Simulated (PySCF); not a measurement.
## A survey of $^{19}$F NMR shifts

- geometry from GFN2-xTB
- NMR shieldings at PBE0/pcSseg-1/GIAO
- program: PySCF
- isolated molecule, one computed conformer, fast rotation and ring inversion assumed for equivalent nuclei, non-relativistic

Shieldings were converted by a linear fit to measured shifts: $^{19}$F (scatter 6.0 ppm rms, 7.0 ppm with the 5 outliers that the fit left out vs CFCl3, solution or neat liquid, with a term for F on sp3 carbon). Occasional misses reach two or three times the rms, and more in compound classes unlike the fitted ones.

(1) Give the $^{19}$F shifts of `C[C@@H](F)[C@@H](F)C(=O)F`, `FC(F)(F)c1oc2ccccc2p1`.

(2) Order these by $^{19}$F shift, lowest first.
A. COc1ccc(C(=O)F)o1
B. Fc1nccn1[SiH3]
C. COC/C(C)=C(/C)CCF
D. N#C/C(CF)=N\[SiH3]
E. CC(=O)CC(F)(F)F

Answers

(1) 
| compound | environment | δ (ppm) |
| --- | --- | --- |
| [CH3:1][C@@H:2]([F:3])[C@@H:4]([F:5])[C:6](=[O:7])[F:8] | F8: fluorine bonded to C | 18.7 |
| [CH3:1][C@@H:2]([F:3])[C@@H:4]([F:5])[C:6](=[O:7])[F:8] | F3: fluorine on an sp3 carbon | -191.7 |
| [CH3:1][C@@H:2]([F:3])[C@@H:4]([F:5])[C:6](=[O:7])[F:8] | F5: fluorine on an sp3 carbon | -200.4 |
| FC(F)(F)c1oc2ccccc2p1 | fluorine of a CF3 group (×3) | -62.9 |

(2) D (-226.6 ppm, fluorine on an sp3 carbon), C (-208.7 ppm, fluorine on an sp3 carbon), B (-116.6 ppm, aryl fluorine), E (-62.8 ppm, fluorine of a CF3 group), A (5.2 ppm, fluorine bonded to C).

Timing: 7 timed runs behind this (PBE0/pcSseg-1 NMR shielding; inputs of 12 to 25 atoms) took 16 s to 2.9 min of wall time each (median 31 s), on one thread of Arm Neoverse N1 or Arm Neoverse V2 (where recorded). Some hosts were shared with other jobs, which can slow a run.
